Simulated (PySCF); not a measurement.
## 33S chemical shifts

Calculated, not measured (PySCF 2.14): coordinates at the GFN2-xTB level, shieldings: GIAO PBE0/pcSseg-1. One averaged value for each set of equivalent atoms, relativity neglected, one computed conformer, no solvent model.

Shieldings were converted by a linear fit to measured shifts: 33S (scatter 33.3 ppm rms vs sulfate, solution or neat liquid). A few per cent of atoms miss by over 2 rms, more outside the fitted compound classes.

Q: Give the 33S shifts of `CC/C(=C/F)SC`, `CSc1ncc([SiH3])cp1`, `CN(Cc1cccs1)[SiH2]S`.

A: 
```
                                                          compound                  environment  δ (ppm)
                                                      CC/C(=C/F)SC               sulfide sulfur     -308
                                                CSc1ncc([SiH3])cp1               sulfide sulfur     -209
[CH3:1][N:2]([CH2:3][c:4]1[cH:5][cH:6][cH:7][s:8]1)[SiH2:9][SH:10]     S8: aromatic ring sulfur     -109
[CH3:1][N:2]([CH2:3][c:4]1[cH:5][cH:6][cH:7][s:8]1)[SiH2:9][SH:10]  S10: sulfur bonded to Si, H     -522
```

Q: Order these by 33S shift, lowest first.
A. CCCC1=CC[C@@H](F)[S@@]1=O
B. C=C(Cl)C[C@H]1CC(=O)CS1
C. C#C[C@@](C)(F)SCOCC
D. CCCS[SiH2]C(F)(F)F
E. CN(C)[SiH2]S
F. C=Cc1pccs1

A: E (-561 ppm, sulfur bonded to Si, H), D (-495 ppm, sulfur bonded to C, Si), B (-312 ppm, sulfide sulfur), C (-176 ppm, sulfide sulfur), F (-34 ppm, aromatic ring sulfur), A (85 ppm, sulfoxide sulfur).

Run times: 9 timed runs behind this (PBE0/pcSseg-1 NMR shielding; inputs of 12 to 21 atoms) took 21 s to 2.6 min of wall time each (median 67 s), on one thread of various Arm Neoverse and Intel Xeon processors (where recorded). Some hosts were shared with other jobs, which can slow a run.
